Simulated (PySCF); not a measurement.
# Tb(CN)3 relaxed at several levels

Computed with PySCF 2.14.0, def2-SVP on the ligands, density fitting, scalar-relativistic core potentials, no spin-orbit coupling, vacuum. Each row is relaxed at its own level from the same template. Distances are means of the shortest metal–ligand contacts, charges and spins Mulliken's; removal energies are rigid, with the ligand's formal charge and no counterpoise, so too large; for an anion taken off a cation in vacuum most of it is the attraction of opposite charges, and multiply charged cations can part far more cheaply with an electron moved from ligand to metal. lcecp potentials hold a fixed number of 4f electrons in the core, out of states, spins and gaps.

```csv
level,basis on the metal,point group,M–CN (Å),charge on M (e),removal of one CN (eV),"strongest infrared band, degenerate modes summed (cm⁻¹)",unstable modes (below −25 cm⁻¹)
PBE0,lcecp-1-SVP with ECP54,D3h,2.358,1.42,8.89,370,"0 (lowest -15 cm⁻¹, within noise)"
```

Question: What does the calculation give for PBE, lcecp-1-SVP with ECP54?

Answer: point group: D3h, M–CN (Å): 2.357, charge on M (e): 1.21, removal of one CN (eV): 8.88, unstable modes (below −25 cm⁻¹): 1 (soft).
```xyz
7

Tb    0.0000    0.0000    0.0000
C     2.3572    0.0000    0.0000
N     3.5379    0.0000    0.0000
C    -1.1786    2.0414    0.0000
N    -1.7690    3.0639    0.0000
C    -1.1786   -2.0414    0.0000
N    -1.7690   -3.0640    0.0000
```

Members with unstable modes aren't minima as they stand: saddle points kept by symmetry or, where the modes are soft, flat surfaces and noise. One start shape was tried for each, so a minimum needn't be the lowest isomer.

Time and hardware: 8 timed runs behind this (inputs of 7 atoms) needed 1.1 to 51 s of wall time each (median 25 s), on 2 threads of Arm Neoverse V1. The hosts were shared with other jobs.
